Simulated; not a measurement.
Reactions of digermane, Ge$_{2}$H$_{6}$.

Program: an electronic-structure code. Geometries: PBE0-D4/def2-TZVP. ΔE: electronic, gas phase. CCSD(T)/CBS adds triple-zeta CCSD(T) − MP2 to the extrapolated MP2 energy (def2 sets, frozen cores). This one scheme is used for every species, atoms too. Functionals use def2-TZVPP. No spin–orbit coupling; open shells (•) take unrestricted orbitals. Spin–orbit coupling would lower the free atoms: clearly for Ge. def2 core potentials past Kr. For Ga, Ge, In outer-core shells are correlated without core-valence functions, so the limit isn't a true one: a few kJ/mol of doubt a bond, and 10 to 20 or more in all where bonds break to atoms. Scalar relativity is left out up to krypton. One conformer a species, not always the lowest.

```
                                                                                                         reaction  r2SCAN-D4 (kJ/mol)
                                                                                     `[GeH3][GeH3]` → 2 `[GeH3]`•                 291
                                                         `[GeH3][GeH3]` + `[Cl][GaH2]` → `[Cl][GaH][GeH3]` + GeH₄                 -10
                                                     `[GeH3][GeH3]` + `C=[CH][GaH2]` → `C=[CH][GaH][GeH3]` + GeH₄                 -10
                                                                                    `[GeH3][GeH3]` → 2 Ge• + 6 H•                2041
                                                     `[GeH3][GeH3]` + `C[NH][InH2]` → `C[N]([GeH3])[InH2]` + GeH₄                  28
                                                                                 `[GeH3][GeH3]` → GeH₄ + `[GeH2]`                 216
                                                `[GeH3][GeH3]` + `F[CH2][AlH2]` → `F[CH2][GeH2][GeH3]` + `[AlH3]`                  10
`[GeH3][GeH3]` + `[SiH3][SiH2][SiH2][GeH2][SiH2][GeH3]` → `[GeH3][SiH2][GeH2][SiH2][GeH2][GeH3]` + `[SiH3][SiH3]`                 -13
                                                `[GeH3][GeH3]` + `C=CN[SiH2]Cl` → `C=C[N]([GeH3])[SiH2]Cl` + GeH₄                  29
                `[GeH3][GeH3]` + `[SiH3][SiH2][SiH2][SiH2][GeH3]` → `[GeH3][SiH2][SiH2][SiH2][GeH2][GeH3]` + SiH₄                 -21
```

(1) Give the CCSD(T)/CBS values in the same order. (Best estimate.)

Largest T1 diagnostic: 0.016, for `C[NH][InH2]`.

## Answers

(1) The calculation gave: 318, -11, -12, 2055, 19, 202, 7, -18, 19, -27 kJ/mol.

Wall times of runs on species here (3 to 20 atoms): PBE0-D4/def2-TZVPP single point (21 runs), 0.35 to 9 s each on 2 to 6 threads, plus one NVIDIA H100 GPU for 6 of the runs; r2SCAN-D4/def2-TZVPP single point (21 runs), 0.85 to 9 s each on 2 to 6 threads, plus one NVIDIA H100 GPU for 6 of the runs; PBE0-D4/def2-TZVP relaxation (21 runs), 1.1 to 74 s each on 2 to 6 threads, plus one NVIDIA H100 GPU for 7 of the runs; PBE0-D4/def2-TZVP vibrational analysis (15 runs), 3 s to 2.2 min each on 2 to 4 threads, plus one NVIDIA H100 GPU for one of the runs. They ran on various AMD EPYC, Arm Neoverse and Intel Xeon processors (where recorded). Some hosts and some GPUs were shared, and the program was a development build.
